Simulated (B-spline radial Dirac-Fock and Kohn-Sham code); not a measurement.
# Ionisation of each subshell: Po⁵⁴⁺

System: the Po⁵⁴⁺ ion, configuration 1s2 2s2 2p6 3s2 3p6 3d10 4s2; nuclear rms radius 5.5628 fm (A = 209).

These are calculated numbers from a B-spline atomic structure program; the model is ΔSCF Dirac-Fock with Breit, self-energy and vacuum polarisation, finite nucleus, configuration average. No correlation. Energies are counted from the vacuum level.

All terms are in eV, carry their sign (relaxation lowers the binding energy) and add up to the binding energy; ⟨r⟩ is the mean radius of the orbital in the initial state.

| subshell | −ε (Koopmans) | relaxation | Gaunt | retardation | self-energy | vacuum polarisation | binding energy | ⟨r⟩ (bohr) |
| --- | --- | --- | --- | --- | --- | --- | --- | --- |
| 1s | 96835.9 | -56.09 | -385.92 | 35.91 | -238.51 | 52.56 | 96243.9 | 0.016 |
| 2s | 20108.1 | -20.57 | -45.97 | 3.52 | -36.96 | 7.73 | 20015.9 | 0.064 |
| 2p1/2 | 19428.0 | -25.09 | -77.46 | 7.87 | -1.82 | 0.62 | 19332.2 | 0.053 |
| 2p3/2 | 16956.5 | -21.15 | -51.57 | 11.57 | -3.22 | -0.25 | 16891.9 | 0.062 |
| 3s | 7090.9 | -3.48 | -10.20 | 0.88 | -8.99 | 1.84 | 7070.9 | 0.165 |
| 3p1/2 | 6789.8 | -4.27 | -16.70 | 1.56 | -0.68 | 0.16 | 6769.9 | 0.155 |
| 3p3/2 | 6202.6 | -3.37 | -11.05 | 2.58 | -0.90 | -0.08 | 6189.7 | 0.171 |
| 3d3/2 | 5738.3 | -4.87 | -8.12 | 0.87 | 0.57 | -0.09 | 5726.7 | 0.148 |
| 3d5/2 | 5613.8 | -4.44 | -5.96 | 0.94 | 0.24 | -0.08 | 5604.5 | 0.152 |
| 4s | 3455.7 | -0.31 | -3.62 | 0.40 | -3.03 | 0.62 | 3449.8 | 0.327 |

For the deepest level, K (1s), the Breit terms make up -0.364 % of the binding energy, QED -0.193 % and orbital relaxation -0.058 %.

Spin-orbit splittings: 2p 2440.3 eV, 3p 580.2 eV, 3d 122.2 eV.

Going to the tabulated ground configuration of the next ion removes an electron from N1 (4s), computed at 3449.8 eV. NIST lists 3450 ± 5 eV as the ionisation energy of this species (theoretical), +0.22 eV from the computed value, within the stated uncertainty.
